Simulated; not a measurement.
Sb II, configuration [Kr] 4d10 5s2 5p2.

All-electron calculation, Dirac Kohn-Sham, BLYP, spin-unpolarised, spherical densities, point nucleus; open shells fill j = l - 1/2 first. Program: a radial shooting solver on a logarithmic mesh with Libxc functionals.

Energy parts (eV):
| part | energy |
|---|---|
| total | -176435.233 |
| kinetic | 186198.763 |
| electron-nucleus | -428024.240 |
| Hartree | 70044.206 |
| exchange-correlation | -4653.962 |

Orbitals (lengths in bohr, moments of r in powers of bohr):
orbital,occ.,eigenvalue (eV),<r^2>
1s1/2,2,-30297.79,0.001094
2s1/2,2,-4615.823,0.01767
2p1/2,2,-4319.103,0.01311
2p3/2,4,-4067.162,0.01441
3s1/2,2,-911.1576,0.1249
3p1/2,2,-789.8802,0.1197
3p3/2,4,-743.4042,0.1281
3d3/2,4,-529.1595,0.1092
3d5/2,6,-519.4991,0.1117
4s1/2,2,-156.5786,0.7072
4p1/2,2,-115.5603,0.7912
4p3/2,4,-106.9381,0.8480
4d3/2,4,-42.1358,1.234
4d5/2,6,-40.8884,1.267
5s1/2,2,-20.3180,5.297
5p1/2,2,-12.2245,7.862
5p3/2,0,-11.4925,8.508

The highest occupied level is 5p1/2 at -12.224 eV. For comparison, the ionisation energy in NIST's Atomic Spectra Database is 16.63 eV (measured). In exact Kohn-Sham theory the highest level is minus the ionisation energy, but local and semilocal functionals leave it too shallow, through self-interaction and a potential that decays too fast; potentials with the right tail come closer.

Beside tabulated values, note that spin-unpolarised runs miss the spin-polarisation part of the exchange energy of open shells.

The run behind this took 0.14 s (wall time) on one thread (processor not recorded).
